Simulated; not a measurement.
`F/C=C\CF` + HBr → `FC/C=C/Br` + H–F at 500 K and 1 bar (substitution at a C–F bond).

Computed with an electronic-structure code on PBE0-D4/def2-TZVP structures; ΔE is electronic, products minus reactants. CCSD(T)/CBS adds triple-zeta CCSD(T) − MP2 to the extrapolated MP2 energy (def2 sets, frozen cores). This one scheme is used for every species. Double bonds are as drawn, so ΔE can hold a change between cis and trans. For Br outer-core shells are correlated without core-valence functions, which leaves a few kJ/mol of doubt a bond. Scalar relativity is left out up to krypton. One conformer a species, not always the lowest.

```
    species  CCSD(T)/CBS energy (Eh)  H − E (kJ/mol)  S (J/(mol·K))
 `F/C=C\CF`               -316.10621           208.9          357.2
        HBr              -2573.91920            30.5          213.7
`FC/C=C/Br`              -2789.64036           205.1          381.1
        H–F               -100.39570            39.4          188.7
```

H − E and S are ideal-gas, rigid-rotor, harmonic terms from PBE0-D4/def2-TZVP, for one conformer and one mirror image of each species. 1 Eh = 2625.50 kJ/mol, R = 8.31446 J/(mol·K).

Task: By hand: ΔE, ΔH, ΔS and ΔG.

Result: ΔE = (-2789.64036) + (-100.39570) − (-316.10621) − (-2573.91920) = -0.01065 Eh = -28.0 kJ/mol. Δ(H − E) = 205.1 + 39.4 − 208.9 − 30.5 = 5.1, so ΔH = -22.9 kJ/mol. ΔS = 381.1 + 188.7 − 357.2 − 213.7 = -1.1 J/(mol·K). ΔG = -22.9 − 500 × (-1.1)/1000 = -22.3 kJ/mol.

Task: By hand: the equilibrium constant, and the temperature at which ΔG would vanish if ΔH and ΔS stayed fixed.

Result: log₁₀ K = −ΔG/(RT ln 10) = 2.3. ΔG = 0 at ΔH/ΔS = 20818 K, far beyond where these terms or the molecules hold.

The number of gas molecules stays the same, so ΔS is small and ΔH decides. A doubt of 5 kJ/mol in ΔE shifts log₁₀ K by 0.5 here. Other conformers and mirror images would add mixing entropy, several J/(mol·K) or more a flexible species. These are equilibria of isolated gas molecules and say nothing of rates. Largest T1 diagnostic: 0.012 (customary marks: 0.02 for closed shells, 0.045 for open ones).

Wall-clock times of runs on species here (2 to 9 atoms): PBE0-D4/def2-TZVP relaxation (4 runs), 0.76 to 64 s each; PBE0-D4/def2-TZVP vibrational analysis (4 runs), 1.2 s to 3.1 min each. They ran on 2 to 4 threads of AMD EPYC 7B13 or AMD EPYC 7R13 (where recorded). Some hosts were shared with other jobs. The program was a development build.
